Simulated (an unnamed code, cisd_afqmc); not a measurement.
Species: AlOH5, charge 0, singlet. AlOH5 (SMILES O.[AlH3]).
B3LYP-D3(BJ)/def2-TZVP minimum from the unnamed code:
```xyz
7

Al    -0.7078     0.3374    -0.0965
H     -0.7363     0.9717     1.3676
H     -0.2318     1.2658    -1.3041
H     -1.7039    -0.8543    -0.4158
O      1.0843    -0.6184     0.1367
H      1.4553    -0.4948     1.0200
H      1.7435    -0.3268    -0.5063
```
Charge 0, spin multiplicity 1.

Atomisation energy term by term, kcal/mol (programs: unnamed code, cisd_afqmc). Radicals and triplets start from unrestricted determinants; spin-orbit coupling is neglected. Correlated methods leave the cores frozen. Rows without X2C or -DK are non-relativistic. AFQMC/CISD: phaseless, guided by CISD from CCSD amplitudes; bars are statistical, one sigma. Outlying blocks are dropped, and bars are widened where a walk drifts. Over all cases where full CI ran beside it in this data, AFQMC minus full CI had a median of +0.1 mEh and passed +0.4 mEh in a tenth of the cases. CBS(X,Y): correlation extrapolated as X^-3, Hartree-Fock from the larger set (Q,5: extrapolated as (X+1)exp(-9√X)). A bracket is a step between two methods taken in the basis named. 'core' is core correlation in cc-pwCVTZ (1s frozen past Ne), 'X2C' scalar relativity in cc-pVTZ-DK, both at CCSD(T). For partners of very few electrons the exact lower level stands in for a higher one.

```csv
term,basis,kcal/mol
Hartree-Fock,"CBS(cc-pV(Q+d)Z,cc-pV(5+d)Z)",342.36
CCSD correlation,"CBS(cc-pV(Q+d)Z,cc-pV(5+d)Z)",120.40
(T),"CBS(cc-pV(Q+d)Z,cc-pV(5+d)Z)",4.36
CCSDT(Q) - CCSD(T),cc-pV(T+d)Z,0.05
core correlation,cc-pwCVTZ,-0.34
scalar relativity,"X2C, cc-pVTZ-DK",-0.79
sum: De,,466.0
```

The step beyond CCSD(T) by other levels: AFQMC/CISD in cc-pV(D+d)Z 0.24 ± 0.21; CCSDT(Q) in cc-pV(D+d)Z 0.32 kcal/mol.
